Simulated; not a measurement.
`N[SiH2][Si](N)(Cl)Cl` + CH₄ → `C[Si](N)(Cl)Cl` + `N[SiH3]`  (formal exchange of groups at the Si–Si bond)

Computed with an electronic-structure code on PBE0-D4/def2-TZVP structures; ΔE is electronic, products minus reactants. CBS: MP2 limit from def2 TZ/QZ plus the TZ coupled-cluster correction, frozen cores. This one scheme is used for every species. DFT in def2-TZVPP. B3LYP here is the variant with VWN-RPA as its local correlation; programs differ in this. Each species was taken in one conformer, which may not be the lowest.

`N[SiH2][Si](N)(Cl)Cl`:

```xyz
12

N    -1.314   -0.591    1.443
Si   -1.355   -0.023   -0.185
Si    0.832    0.658   -0.623
N     1.907   -0.655   -0.621
Cl    1.261    2.083    0.833
Cl    1.063    1.614   -2.425
H    -2.065   -1.167    1.789
H    -0.986    0.035    2.162
H    -2.274    1.117   -0.477
H    -1.751   -1.165   -1.051
H     2.855   -0.556   -0.949
H     1.826   -1.351    0.103
```

CH₄:

Z-matrix (Å, degrees):
```
C
H 1 1.090
H 1 1.090 2 109.5
H 1 1.090 2 109.5 3 -120.0
H 1 1.090 2 109.5 3 120.0
```

`C[Si](N)(Cl)Cl`:

Cartesian coordinates in Å:
```
C 0.748 0.618 -1.049
Si -0.575 -0.027 0.063
N 0.072 -0.693 1.485
Cl -1.849 1.463 0.660
Cl -1.713 -1.359 -1.031
H 1.428 -0.188 -1.336
H 1.320 1.396 -0.540
H 0.312 1.033 -1.959
H -0.525 -0.836 2.284
H 0.781 -1.407 1.424
```

`N[SiH3]`:

Z-matrix (Å, degrees):
```
Si
N 1 1.720
H 1 1.486 2 107.9
H 1 1.494 2 116.0 3 -120.3
H 1 1.486 2 107.9 3 119.4
H 2 1.007 1 119.6 3 -168.6
H 2 1.007 1 119.6 3 49.2
```

```csv
species,B3LYP-D4 energy (Eh)
`N[SiH2][Si](N)(Cl)Cl`,-1612.86650
CH₄,-40.54051
`C[Si](N)(Cl)Cl`,-1306.07120
`N[SiH3]`,-347.33620
```

Q: Work out ΔE.

A: ΔE = (-1306.07120) + (-347.33620) − (-1612.86650) − (-40.54051) = -0.00039 Eh = -1.0 kJ/mol. CCSD(T)/CBS gives -8.8 kJ/mol.

Largest T1 diagnostic among the species: 0.010.

From PBE to PBE0 (25 % exact exchange), in def2-TZVPP and without D4, ΔE moves by −6.1 kJ/mol. The D4 term adds +7.1 kJ/mol with B3LYP and +4.4 kJ/mol with PBE0; it sums over pairs of atoms, weighted by their polarisabilities, and B3LYP, whose exchange is more repulsive, gets the larger term. In def2-TZVPP, CCSD(T) changes the Hartree–Fock value by +10.7 kJ/mol (the triples alone add +2.3 kJ/mol) and MP2 changes it by +6.9 kJ/mol.

Wall-clock times of runs on species here (5 to 12 atoms): PBE0-D4/def2-TZVPP single point (4 runs), 0.25 to 6.5 s each on 2 to 4 threads, plus one NVIDIA H100 GPU for one of the runs; B3LYP-D4/def2-TZVPP single point (4 runs), 0.4 to 7.5 s each on 2 to 4 threads, plus one NVIDIA H100 GPU for one of the runs; PBE0-D4/def2-TZVP vibrational analysis (3 runs), 1.7 s to 2.9 min each on 2 to 4 threads; PBE0-D4/def2-TZVP relaxation (4 runs), 0.85 s to 2.1 min each on 2 to 4 threads, plus one NVIDIA H100 GPU for one of the runs. They ran on various AMD EPYC and Arm Neoverse processors (where recorded). Some hosts and some GPUs were shared, and the program was a development build.
